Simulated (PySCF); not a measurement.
NMR parameters of TiI(OMe)3

TiI(OMe)3, C3H9IO3Ti, point group C1.

Geometry (Å), atoms numbered from 1 in this order:
```xyz
17

Ti    0.0037   -0.1341    0.7539
I    -0.0081   -0.5033    3.3543
O     1.6551   -0.2726    0.1954
C     2.7916   -0.8165   -0.3784
H     3.4883   -1.1544    0.4076
H     3.3090   -0.0629   -0.9963
H     2.5407   -1.6811   -1.0172
O    -0.6388    1.4585    0.4165
C    -0.6337    2.8031    0.0864
H    -0.7681    3.4177    0.9929
H    -1.4593    3.0313   -0.6092
H     0.3178    3.0934   -0.3923
O    -1.0064   -1.3606    0.0153
C    -2.1629   -1.8486   -0.5710
H    -2.7479   -2.4252    0.1657
H    -1.9141   -2.5179   -1.4121
H    -2.7957   -1.0277   -0.9514
```

GIAO calculations in PySCF on the PBE0-D3(BJ)/def2-SVP structure: isolated species, scalar relativity only through the core potential, equivalent atoms averaged; basis pcSseg-1 (pcSseg-2 on Ti, def2-TZVP on I).

Task: Give the isotropic shieldings (ppm) with B3LYP, PBE, PBE0.

Result: 
```tsv
atoms	environment	B3LYP	PBE	PBE0
Ti1	Ti bonded to I, 3 O	-288	-346	-231
O3/O8/O13	oxygen bonded to C, Ti	0.8	4.5	11.5
C4/C9/C14	carbon bonded to O, 3 H	110.3	109.7	116.2
H5/H6/H7/H10/H11/H12/H15/H16/H17	hydrogen on a carbon bonded to O	27.08	26.76	27.00
HOMO–LUMO gap (eV)	–	5.08	3.57	5.57
```

Task: And the chemical shifts, against references computed in the same way?

Result: 
```json
{"atoms": "Ti1", "nucleus, reference": "49Ti, TiCl4", "B3LYP": "-714", "PBE": "-641", "PBE0": "-709"}
{"atoms": "O3/O8/O13", "nucleus, reference": "17O, H2O", "B3LYP": "333.2", "PBE": "330.2", "PBE0": "323.1"}
{"atoms": "C4/C9/C14", "nucleus, reference": "13C, TMS", "B3LYP": "69.0", "PBE": "70.4", "PBE0": "68.2"}
{"atoms": "H5/H6/H7/H10/H11/H12/H15/H16/H17", "nucleus, reference": "1H, TMS", "B3LYP": "4.30", "PBE": "4.44", "PBE0": "4.27"}
```

Task: Which part of the shielding of Ti1 depends on the functional?

Result: Diamagnetic: B3LYP 1615, PBE 1617, PBE0 1614 ppm; paramagnetic: B3LYP -1903, PBE -1963, PBE0 -1846 ppm. The diamagnetic part, set mainly by inner electrons, hardly moves; the paramagnetic part goes with low-lying magnetically allowed excitations and carries the spread.

I is described by an effective core potential, so it has no shielding of its own here; spin–orbit effects on the atoms bonded to it, which can be large, are absent, and the values of these neighbours are rough. Unscaled 17O shifts of doubly bonded oxygen tend to come out too high, by tens of ppm or more. Experimental scales use liquid or dissolved standards, which lie at an offset from isolated H2O (liquid H2O: subtract about 36 ppm).

Timing: 3 timed runs behind this (inputs of 17 atoms) needed 80 s to 1.8 min of wall time each, on one thread of Arm Neoverse V1. The hosts were shared with other jobs, which can slow a run.
